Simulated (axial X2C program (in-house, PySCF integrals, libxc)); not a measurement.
Excited states of McH by EOM-EE-CCSD

Calculated with an axial X2C code built on PySCF integrals: two-component X2C with atomic mean-field Coulomb and Gaunt terms, Gaussian nuclei, basis Mc dyall-acv3z, H dyall-av3z with contracted cores.

R = 2.074 Å (near the PBE0 minimum at charge 0 of the determinant lowest at the starting distance; the state shown can have its own minimum elsewhere).

Hartree–Fock spinors of McH (one of each Kramers pair; a window near the gap, which can cut inner shells):

| ω | occupied | ε (eV) | character |
| --- | --- | --- | --- |
| 1/2 | yes | -24.80 | 98% Mc d |
| 5/2 | yes | -24.73 | 100% Mc d |
| 3/2 | yes | -24.71 | 99% Mc d |
| 1/2 | yes | -22.72 | 81% Mc s, 8% H p, 7% H s |
| 1/2 | yes | -12.08 | 82% Mc p, 12% H s, 2% H p |
| 1/2 | yes | -7.59 | 45% Mc p, 43% H s, 4% Mc d |
| 3/2 | no | 0.31 | 94% Mc p, 3% H p |
| 1/2 | no | 0.34 | 60% Mc p, 20% H s, 18% Mc s |
| 1/2 | no | 0.74 | 97% Mc p |
| 1/2 | no | 1.12 | 43% Mc p, 33% Mc s, 18% H s |
| 3/2 | no | 1.44 | 94% Mc p, 4% H p |
| 1/2 | no | 1.91 | 54% Mc d, 23% Mc p, 17% H s |

Vertical excitation energies from the closed-shell determinant state of McH:

| Ω | excitation (eV) | cm⁻¹ | hole of the leading pair | particle of the leading pair | weight of the pair (for Ω = 0 its time-reversed partner can hold as much again) | singles weight |
| --- | --- | --- | --- | --- | --- | --- |
| 1 | 2.084 | 16807 | 40% H sσ, 36% Mc pπ, 12% Mc pσ | 90% Mc pπ, 8% H pπ | 0.92 | 0.92 |
| 2 | 2.276 | 18356 | 45% H sσ, 28% Mc pπ, 15% Mc pσ | 89% Mc pπ, 9% H pπ | 0.91 | 0.91 |
| 0⁻ | 3.305 | 26661 | 47% H sσ, 24% Mc pπ, 17% Mc pσ | 32% Mc pσ, 16% Mc sσ, 16% H sσ | 0.48 | 0.96 |
| 1 | 3.336 | 26910 | 48% H sσ, 23% Mc pπ, 18% Mc pσ | 32% Mc pσ, 16% Mc sσ, 16% H sσ | 0.95 | 0.96 |
| 0⁺ | 4.165 | 33590 | 43% H sσ, 31% Mc pπ, 14% Mc pσ | 49% Mc sσ, 24% H sσ, 16% Mc pσ | 0.45 | 0.91 |
| 0⁻ | 4.792 | 38650 | 46% H sσ, 26% Mc pπ, 16% Mc pσ | 42% Mc sσ, 30% H sσ, 15% Mc dσ | 0.46 | 0.93 |
| 1 | 4.820 | 38872 | 47% H sσ, 25% Mc pπ, 16% Mc pσ | 43% Mc sσ, 31% H sσ, 15% Mc dσ | 0.92 | 0.92 |
| 0⁺ | 5.357 | 43208 | 46% H sσ, 27% Mc pπ, 15% Mc pσ | 66% Mc pπ, 15% Mc pσ, 8% Mc dσ | 0.46 | 0.92 |
| 0⁻ | 5.434 | 43832 | 47% H sσ, 26% Mc pπ, 16% Mc pσ | 46% Mc pπ, 42% Mc pσ, 7% H sσ | 0.46 | 0.92 |
| 1 | 5.442 | 43895 | 47% H sσ, 26% Mc pπ, 16% Mc pσ | 45% Mc pπ, 43% Mc pσ, 7% H sσ | 0.92 | 0.92 |

This point took 70 s on 1 thread of Intel(R) Xeon(R) Processor @ 2.30GHz, with other jobs on the host.

Reference electrons by ω block (each with its −ω partner): 1/2: 31, 3/2: 17, 5/2: 8, 7/2: 2. 16 electrons of McH correlated (inner shells frozen), 88 natural virtual spinors (a truncated set); levels can be off by some tenths of an eV. Roots sought by Ω: (0: 5, 1: 4, 2: 3, 3: 1); rows need 60 % singles weight and stop where some Ω has no more roots. Missing are any skipped roots, higher Ω and states of a further excitation; these come out far too high here and may in truth be low or lowest. T1 of the reference 0.015 (Lee–Taylor). Number of frozen shells: Mc 6 s, 5 p, 3 d, 2 f; H none.
